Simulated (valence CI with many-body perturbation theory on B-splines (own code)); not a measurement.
No81+: magnetic and hyperfine properties of the levels

Calculated by configuration interaction combined with many-body perturbation theory (CI+MBPT): three valence electrons over a frozen Dirac-Fock core [Ar], radial functions for each j: 7 s, 7 p, 8 d, 6 f, 4 g, 1 h, with the one-electron correlation potential Σ1 (screened to all orders), the two-electron term Σ2, the three-electron term Σ3, Breit, model QED; selected single and double excitations, second order for the rest, scaled by the run's own slope (own B-spline code, finite nucleus).

The last digits are not significant, and no measured levels were compared; by estimate large intervals hold to a few tenths of a per cent, small ones and those within an open d or f shell to about a per cent. Excitations out of the core, of the other parity, are not computed and may begin above about 359 eV (a cautious bound); beyond it only levels of the ground parity were kept, without lifetimes. Only levels of the ground parity were solved; by the run's estimate the other parity begins above the list, which can be wrong where configurations are misplaced.

A/g_I is the dipole constant over the nuclear g factor μ/I (μ in nuclear magnetons, uniformly magnetised nucleus), B/Q the quadrupole constant per barn. Both hold the static response of the core; the bare values leave it out. Large factors of s and p1/2 electrons are usually good to 5 to 10 %; those of open d and f shells near neutrality can be off by tens of per cent, and small factors of p3/2, d and f electrons come from cancelling terms and can be off by a factor of two or in sign, in half-filled shells by more. B is blank for J = 1/2, where it vanishes, and for nearly pure S terms. Energies count from the lowest level.

Levels are named by their leading jj configuration (3d3/2^4 stands for four electrons in 3d with j = 3/2), which in mixed levels can hold well under half, so a name can repeat and another be missing. Letters in brackets count levels of one name in rising energy.

```
                    Level  E (× 10³ cm⁻¹)      g  A/g_I (MHz)  A/g_I bare  B/Q (MHz/b)  B/Q bare
          (3d3/2^3) J=3/2            0.00  0.752       349000      349000      -256000   -256000
(3d3/2^2 3d5/2) J=5/2 [a]          2572.7  1.048       193000      195000      -141000   -142000
    (3d3/2^2 3d5/2) J=3/2          2644.6  1.129       154000      156000       -27600    -27600
    (3d3/2^2 3d5/2) J=9/2          2667.6  1.003       223000      224000       263000    262000
    (3d3/2^2 3d5/2) J=7/2          2688.2  1.011       216000      218000       115000    115000
    (3d3/2^2 3d5/2) J=1/2          2709.2  1.740      -176000     -169000                       
(3d3/2^2 3d5/2) J=5/2 [b]          3019.7  1.174       131000      134000       429000    428000
(3d3/2 3d5/2^2) J=7/2 [a]          5240.8  1.127       148000      151000       -58000    -58400
    (3d3/2 3d5/2^2) J=9/2          5293.6  1.110       163000      165000        52600     51700
    (3d3/2 3d5/2^2) J=3/2          5374.0  1.067       190000      192000      -225000   -225000
   (3d3/2 3d5/2^2) J=11/2          5392.9  1.066       186000      188000       479000    480000
    (3d3/2 3d5/2^2) J=1/2          5408.3  1.551       -95500      -90000                       
(3d3/2 3d5/2^2) J=5/2 [a]          5411.5  1.321        38400       42100       222000    222000
(3d3/2 3d5/2^2) J=7/2 [b]          5518.4  1.057       194000      195000        97400     98000
(3d3/2 3d5/2^2) J=5/2 [b]          5541.8  1.055       198000      200000       -65800    -65900
```

Time and hardware: the run behind this took 13 s of wall time on one thread of Intel Xeon at 2.3 GHz. The host was shared with other jobs, which can slow a run.
